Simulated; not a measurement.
Program: an electronic-structure code. Geometries: PBE0-D4/def2-TZVP. ΔE: electronic, gas phase. CCSD(T)/CBS adds triple-zeta CCSD(T) − MP2 to the extrapolated MP2 energy (def2 sets, frozen cores). One conformer a species, not always the lowest.

`CB([SiH3])Cl` + `O[SiH](O)C[SiH](O)Cl` → `CB(Cl)[SiH2]O` + `O[SiH](O)C[SiH2]Cl`  (redistribution)

```json
{"species": "`CB([SiH3])Cl`", "HF/def2-QZVPP energy (Eh)": "-814.58144"}
{"species": "`O[SiH](O)C[SiH](O)Cl`", "HF/def2-QZVPP energy (Eh)": "-1304.34937"}
{"species": "`CB(Cl)[SiH2]O`", "HF/def2-QZVPP energy (Eh)": "-889.53597"}
{"species": "`O[SiH](O)C[SiH2]Cl`", "HF/def2-QZVPP energy (Eh)": "-1229.38317"}
```

Question: Work out ΔE.

Answer: ΔE = (-889.53597) + (-1229.38317) − (-814.58144) − (-1304.34937) = 0.01167 Eh = +30.6 kJ/mol. CCSD(T)/CBS gives +41.4 kJ/mol.

Largest T1 diagnostic among the species: 0.012.

The D4 term adds +4.3 kJ/mol with B3LYP and +2.2 kJ/mol with PBE0; it sums over pairs of atoms, weighted by their polarisabilities, and B3LYP, whose exchange is more repulsive, gets the larger term. In def2-TZVPP, CCSD(T) changes the Hartree–Fock value by +11.3 kJ/mol (the triples alone add +2.2 kJ/mol) and MP2 changes it by +10.9 kJ/mol.

B3LYP here is the variant with VWN-RPA as its local correlation; programs differ in this.

Wall times of runs on species here (10 to 14 atoms): PBE0-D4/def2-TZVPP single point (4 runs), 2.3 to 9.5 s each on 2 to 4 threads, plus one NVIDIA H100 GPU for 2 of the runs; PBE0-D4/def2-TZVP vibrational analysis, 7.9 min on 2 threads. They ran on AMD EPYC 7R13 or Arm Neoverse V2 (where recorded). Some hosts and some GPUs were shared with other jobs. The program was a development build.
